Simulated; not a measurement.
A set of 12 reactions (group exchange), with CCSD(T)/CBS values in kJ/mol:

| reaction | ΔE |
| --- | --- |
| `C=C[Si](O)(O)[SiH3]` + `N/C=C\N` → `C=C[Si](N)(O)O` + `N/C=C/[SiH3]` | -147.8 |
| `SCCS` + `[CH3][GaH2]` → `[CH3][GaH][CH2]S` + CH₃SH | -36.7 |
| `C[SiH2][BH][ZnH]` + `NCC1CO1` → `[ZnH][CH2]C1CO1` + `C[SiH2]BN` | -229.7 |
| `C[SiH](I)CF` + CH₄ → `C[SiH](C)I` + `CF` | -14.3 |
| `[OH][AlH][CH]=S` + `N/C=C\F` → `[NH2][AlH][CH]=S` + `O/C=C\F` | 62.1 |
| `O[Si](F)(F)F` + `C[SiH](O)O` → `O[SiH](O)[Si](F)(F)F` + CH₃OH | 250.5 |
| `C[SiH2]C(O)(F)F` + `C=CC(C)S` → `C[SiH2]C(C)S` + `C=CC(O)(F)F` | -24.1 |
| `C[BH][GeH2][CH3]` + `[AlH3]` → `[CH3][GeH2][BH][AlH2]` + CH₄ | 13.3 |
| `[SiH3][SiH2][SiH2][SiH2][SiH2][SiH3]` + `[SiH3][GeH2][SiH3]` → `[SiH3][SiH2][SiH2][SiH2][GeH2][SiH3]` + `[SiH3][SiH2][SiH3]` | -1.2 |
| `C[SiH2][BH][ZnH]` + `C#CO` → `C#C[BH][ZnH]` + `C[SiH2]O` | -268.2 |
| `[BH2][GaH][OH]` + `C=C(O)C#N` → `N#[C][GaH][OH]` + `BC(=C)O` | -106.6 |
| `C[CH2][Sn][Br]` + `CC` → `C[CH2][Sn][CH2]C` + HBr | 194.1 |

Gas-phase electronic energies from the program, PBE0-D4/def2-TZVP geometries. CCSD(T)/CBS adds triple-zeta CCSD(T) − MP2 to the extrapolated MP2 energy (def2 sets, frozen cores). This one scheme is used for every species. Double bonds are as drawn, so ΔE can hold a change between cis and trans. DFT in def2-TZVPP. B3LYP here is the variant with VWN-RPA as its local correlation; programs differ in this. def2 core potentials past Kr. For Br, Ga, Ge, I, Sn outer-core shells are correlated without core-valence functions, which leaves a few kJ/mol of doubt a bond. Scalar relativity is left out up to krypton. One conformer a species, not always the lowest. Close contacts that the SMILES don't draw, and that count in the energies: S···Ga 2.67 Å in `[CH3][GaH][CH2]S`.

Problem. Give the mean, mean absolute and largest difference (level minus CCSD(T)/CBS, kJ/mol) for: PBE-D4, PBE0-D4, ωB97M-V, B2PLYP, PBE, r2SCAN, B3LYP, HF/def2-TZVPP, CCSD/def2-TZVPP, CCSD(T)/def2-TZVPP, HF/def2-QZVPP, MP2/def2-QZVPP, MP2/CBS(def2), CCSD/CBS(def2). (Estimate.)

Solution. The calculation gave: 
```tsv
level	mean	mean absolute	largest
PBE-D4	3.8	10.8	-33.4
PBE0-D4	3.5	7.3	23.2
ωB97M-V	1.1	2.8	7.0
B2PLYP	0.8	2.9	9.1
PBE	4.5	11.2	-31.8
r2SCAN	2.2	3.6	10.9
B3LYP	3.2	5.7	16.6
HF/def2-TZVPP	2.9	10.2	28.6
CCSD/def2-TZVPP	-0.3	2.5	-6.0
CCSD(T)/def2-TZVPP	-1.0	2.0	-9.7
HF/def2-QZVPP	2.9	10.7	28.5
MP2/def2-QZVPP	-1.7	5.7	12.9
MP2/CBS(def2)	-1.2	5.9	-13.3
CCSD/CBS(def2)	0.8	1.5	4.4
```

The largest T1 diagnostic in the set is 0.016, for `C#C[BH][ZnH]` (customary mark 0.02).

CCSD(T)/CBS is a level of theory with its own doubt, and the functionals carry their triple-zeta basis error, so these figures describe this set and don't rank the functionals.

Wall times of runs on species here (2 to 20 atoms): PBE0-D4/def2-TZVPP single point (46 runs), 0.25 to 15 s each on 2 to 4 threads, plus one NVIDIA H100 GPU for 8 of the runs; wB97M-V/def2-TZVPP single point (46 runs), 0.9 to 36 s each on 2 to 4 threads, plus one NVIDIA H100 GPU for 8 of the runs; CCSD(T)/def2-QZVPP single point (10 runs), 4.8 s to 4.8 min each on 2 to 4 threads, plus one NVIDIA H100 GPU for 2 of the runs; PBE0-D4/def2-TZVP vibrational analysis (29 runs), 1.7 s to 6.5 min each on 2 to 4 threads. They ran on various AMD EPYC, Arm Neoverse and Intel Xeon processors (where recorded). Some hosts and some GPUs were shared, and the program was a development build.
